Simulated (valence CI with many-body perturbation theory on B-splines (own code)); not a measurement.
**Which ion has this spectrum?**

A relativistic CI+MBPT calculation for an atom or ion with 72 electrons gives these levels (eV):

```tsv
J	Parity	E	g
0	even	0.000	
1	even	16.427	1.50
4	even	19.846	1.07
2	even	20.316	1.21
3	even	21.164	1.12
0	even	35.258	
2	even	35.327	1.30
4	even	36.210	1.15
3	even	36.460	1.19
5	even	37.762	1.09
1	even	38.702	1.07
6	even	38.778	1.07
3	even	39.615	1.07
4	even	39.977	1.04
```

The energies are calculated, and their last digits are not significant.

Which is it?
A. Lr31+
B. Fm28+
C. No30+
D. Bk25+

B. Fm28+, ground level (5d3/2^4) J=0.

The calculation behind this took 2 min of wall time on one thread of Intel Xeon at 2.3 GHz. The host was shared, so the time is rough.
